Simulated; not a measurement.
Results of a calculation; reference values are marked as such.
Species: Db. Configuration: [Rn] 5f14 6d3 7s2 (the NIST ground configuration).

Code: a radial shooting solver on a logarithmic mesh with Libxc functionals. Model: scalar-relativistic Kohn-Sham, r2SCAN, spin-polarised, spherical densities, finite nucleus; open shells are filled with parallel spins first (spin-orbit coupling, left out, can overturn this in heavy ions); meta-GGA in the generalised Kohn-Sham scheme; Fermi nuclear charge, rms radius 5.96 fm (estimated from 0.836 A^(1/3) + 0.57 fm); hard spherical wall at 5 bohr.

Energy parts (eV):
part                       energy
total                 -1073570.03
kinetic                1351397.80
electron-nucleus      -2799534.28
Hartree                 390988.10
exchange-correlation    -16421.65

Orbitals (lengths in bohr, moments of r in powers of bohr; r(90%) holds 90 % of the orbital's charge):
orbital	occ.	eigenvalue (eV)	r(90%)	<r^2>
1s up	1	-161791.0	0.0208	0.0001756
1s down	1	-161791.0	0.0208	0.0001756
2s up	1	-31969.46	0.0730	0.002574
2s down	1	-31969.38	0.0730	0.002574
2p up	3	-25051.59	0.0743	0.002515
2p down	3	-25051.52	0.0743	0.002515
3s up	1	-8417.973	0.177	0.01659
3s down	1	-8417.977	0.177	0.01659
3p up	3	-6547.345	0.192	0.01900
3p down	3	-6547.348	0.192	0.01900
3d up	5	-5247.187	0.181	0.01608
3d down	5	-5247.153	0.181	0.01608
4s up	1	-2314.713	0.367	0.07460
4s down	1	-2314.672	0.367	0.07460
4p up	3	-1706.104	0.408	0.09102
4p down	3	-1706.076	0.408	0.09102
4d up	5	-1208.186	0.431	0.09830
4d down	5	-1208.145	0.431	0.09830
4f up	7	-722.0556	0.428	0.09110
4f down	7	-722.0161	0.428	0.09109
5s up	1	-552.6998	0.728	0.2990
5s down	1	-552.5638	0.728	0.2991
5p up	3	-355.9134	0.837	0.3910
5p down	3	-355.8169	0.837	0.3911
5d up	5	-180.6507	0.977	0.5171
5d down	5	-180.5884	0.977	0.5169
5f up	7	-20.0402	1.41	0.9820
5f down	7	-19.7300	1.39	0.9589
6s up	1	-81.5740	1.59	1.401
6s down	1	-80.9903	1.58	1.380
6p up	3	-34.8052	2.08	2.322
6p down	3	-33.2347	2.05	2.255
6d up	3	-0.3260	3.33	5.608
6d down	0	2.0021	3.38	5.722
6f up	0	18.2207	4.07	10.36
6f down	0	20.2582	4.06	10.32
7s up	1	-3.7166	3.70	7.857
7s down	1	-1.7355	3.75	8.155
7p up	0	6.0019	4.01	9.855
7p down	0	7.2870	4.01	9.964
7d up	0	21.3165	4.21	10.12
7d down	0	22.9735	4.18	9.732

The highest occupied level is 6d up at -0.326 eV. The density falls to 0.001 e/bohr^3 at r = 4.31 bohr. The spin density at the nucleus is -1.9 e/bohr^3 (1s 0.6, 2s -5.2, 3s 2.9, 4s 4.8, 5s 1.4, 6s -102.7, 7s 96.5). The electron density at the nucleus is 2.136e+07 e/bohr^3 (large components only). Spin moment in Bohr magnetons: 3. The pressure on the wall is 22.4 GPa. Summed over all electrons, <r^2> = 74.33 bohr^2, which gives a Langevin (diamagnetic) susceptibility term of -58.9 x 10^-6 cm^3/mol.

Time and hardware: the run behind this needed 0.36 s of wall time on one thread (processor not recorded).
